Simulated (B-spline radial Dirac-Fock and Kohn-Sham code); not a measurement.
## Core and valence levels of Lr⁶⁸⁺

System: lawrencium as Lr⁶⁸⁺, configuration [Ar] 3d10 4s2 4p5; nuclear rms radius 5.9465 fm (A = 266).

Input of the calculation (task.json; shells as n, l, electrons):

```json
{"items": [{
  "Z": 103,
  "q": 68,
  "cfg": [[1, 0, 2], [2, 0, 2], [2, 1, 6], [3, 0, 2], [3, 1, 6], [3, 2, 10], [4, 0, 2], [4, 1, 5]],
  "A": 266,
  "rrms": 5.9465,
  "do": ["binding"]
}]}
```

Run with: `python xray_run.py task.json out`

These are calculated numbers from an atomic code on a B-spline grid; the model is Dirac-Fock (average of configuration) total-energy differences with a finite nucleus, the Breit interaction including its frequency dependence, and self-energy and vacuum-polarisation corrections. Electron correlation is not included. Energies are counted from the vacuum level. Subshells whose hole state is unreliable or did not converge are left out.

All terms are in eV, carry their sign (relaxation lowers the binding energy) and add up to the binding energy; ⟨r⟩ is the mean radius of the orbital in the initial state.

```csv
subshell,−ε (Koopmans),relaxation,Gaunt,retardation,QED,binding energy,⟨r⟩ (bohr)
K (1s),158606.9,-71.15,-800.77,78.65,-385.94,157427.7,0.011
L1 (2s),34714.2,-26.66,-106.38,8.91,-69.31,34520.7,0.047
L2 (2p1/2),33746.8,-32.84,-173.58,14.20,-9.97,33544.6,0.037
M1 (3s),12204.0,-5.85,-24.79,2.40,-16.69,12159.0,0.121
M2 (3p1/2),11772.6,-6.96,-38.71,2.75,-2.97,11726.7,0.113
M4 (3d3/2),9433.3,-6.96,-17.49,1.81,0.93,9411.6,0.114
M5 (3d5/2),9112.7,-6.18,-12.75,1.99,0.19,9096.0,0.119
N1 (4s),5868.5,-0.74,-8.65,0.98,-5.62,5854.5,0.244
"N2,3 (4p)",5277.0,-0.72,-9.54,1.87,-1.04,5267.6,0.266
```

For the deepest level, K (1s), the Breit terms make up -0.459 % of the binding energy, QED -0.245 % and orbital relaxation -0.045 %.

Spin-orbit splittings: 3d 315.6 eV.

Going to the tabulated ground configuration of the next ion removes an electron from N2,3 (4p), computed at 5267.6 eV. NIST lists 5070 ± 50 eV as the ionisation energy of this species (theoretical), -197.59 eV from the computed value. Where a p, d or f shell is open in either ion the computed value averages over both j values and all terms, while the table refers to the lowest levels; that difference holds spin-orbit splitting (largest in heavy or highly charged ions), term energies where several electrons share open shells, and correlation, and it can reach 10 % or more.
